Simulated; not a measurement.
Polarisabilities and homonuclear dispersion coefficients (atomic units). All-electron calculation, scalar-relativistic Kohn-Sham, LB94 model potential, spin-polarised, spherical densities, finite nucleus; open shells are filled with parallel spins first (spin-orbit coupling, left out, can overturn this in heavy ions); Fermi nuclear charge, rms radius of each element as measured or else 0.836 A^(1/3) + 0.57 fm. Program: a radial shooting solver on a logarithmic mesh with Libxc functionals. Response by self-consistent Sternheimer equations with the Hartree and adiabatic LDA kernel, the relativistic mass of each level held fixed and spin-orbit coupling left out. For heavy and open-shell atoms this level of theory can miss by tens of per cent. "Uncoupled" leaves out the induced potential. Quadrupole and octupole values are given only where no p, d or f shell is open.

[
 {"species": "Ca2+", "configuration": "[Ar]", "alpha1 (bohr^3)": "3.392", "alpha1, uncoupled": "5.338", "alpha2 (bohr^5)": "7.574", "alpha3 (bohr^7)": "35.48", "C6": "11.34", "C8": "145.4", "recommended alpha1": "-"},
 {"species": "Ge", "configuration": "[Ar] 3d10 4s2 4p2", "alpha1 (bohr^3)": "38.02", "alpha1, uncoupled": "53.15", "alpha2 (bohr^5)": "-", "alpha3 (bohr^7)": "-", "C6": "308.5", "C8": "-", "recommended alpha1": "40 +/- 1"},
 {"species": "Rh+", "configuration": "[Kr] 4d8", "alpha1 (bohr^3)": "12.12", "alpha1, uncoupled": "19.01", "alpha2 (bohr^5)": "-", "alpha3 (bohr^7)": "-", "C6": "75.48", "C8": "-", "recommended alpha1": "-"},
 {"species": "Bh+", "configuration": "[Rn] 5f14 6d4 7s2", "alpha1 (bohr^3)": "28.06", "alpha1, uncoupled": "54.08", "alpha2 (bohr^5)": "-", "alpha3 (bohr^7)": "-", "C6": "294.5", "C8": "-", "recommended alpha1": "-"},
 {"species": "Ar3+", "configuration": "[Ne] 3s2 3p3", "alpha1 (bohr^3)": "3.615", "alpha1, uncoupled": "5.929", "alpha2 (bohr^5)": "-", "alpha3 (bohr^7)": "-", "C6": "9.904", "C8": "-", "recommended alpha1": "-"},
 {"species": "Re", "configuration": "[Xe] 4f14 5d5 6s2", "alpha1 (bohr^3)": "48.35", "alpha1, uncoupled": "98.11", "alpha2 (bohr^5)": "-", "alpha3 (bohr^7)": "-", "C6": "532.6", "C8": "-", "recommended alpha1": "62 +/- 3"}
]

Recommended values: Schwerdtfeger and Nagle, table of static dipole polarisabilities (2023 update), measured or computed.

Cost: 6 timed runs behind this needed 0.41 to 2.3 s of wall time each (median 0.97 s), on one thread (processor not recorded).
